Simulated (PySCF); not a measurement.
**Question.** Give a PBE0/def2-SV(P) geometry of `C(/C=C)(OC)=C\C(Cl)=O`.

**Answer.** 
```xyz
16
C6H7ClO2 angstrom
C      1.8290   -0.3058   -1.4558
C      0.8593   -1.1532   -1.0886
C     -0.2055   -0.8164   -0.1350
C     -1.1658   -1.7634    0.1246
C     -2.1602   -1.8071    1.1791
O     -2.2667   -1.1565    2.1731
Cl    -3.3408   -3.1406    0.8754
O     -0.0926    0.4119    0.3429
C     -1.1785    1.1406    0.8820
H      1.8678    0.7138   -1.0590
H      2.6110   -0.6163   -2.1566
H      0.8322   -2.1718   -1.4880
H     -1.1207   -2.6574   -0.4986
H     -0.8785    2.1979    0.8315
H     -1.3869    0.8445    1.9197
H     -2.0850    0.9811    0.2720
```

Orientation and origin are arbitrary. Atoms count from 1 in this order. The C–O distances run from 1.193 Å (C5=O6, drawn double) to 1.414 Å (O8–C9, drawn single), a spread of 0.221 Å. The 4 C–C bonds span 1.339 Å (C1=C2, drawn double) to 1.469 Å (C2–C3, drawn single), a spread of 0.130 Å. Of the pairs four or more bonds apart, O6···H15 is among the closest relative to their van der Waals radii: 2.20 Å, 81 % of the sum of Bondi's values.

Bonds between heavy atoms (Å): C1=C2 1.339, C2–C3 1.469, C3=C4 1.373, C4–C5 1.450, C5=O6 1.193, C5–Cl7 1.807, C3–O8 1.323, O8–C9 1.414.

Computed, not measured: PBE0/def2-SV(P) geometry optimisation, gas phase in PySCF.

Point group: C1 (no symmetry element, even within 0.4 Å). Not checked by PBE0/def2-SV(P) frequencies. One conformer, not necessarily the lowest (C1–C2–C3–C4 178°, C3–C4–C5–O6 -12°, C2–C3–O8–C9 157°).

Time: 57 s of wall time; peak memory 0.64 GiB. Hardware: one thread of an Intel Xeon 6975P-C (shared host). That covers the optimisation of the geometry.
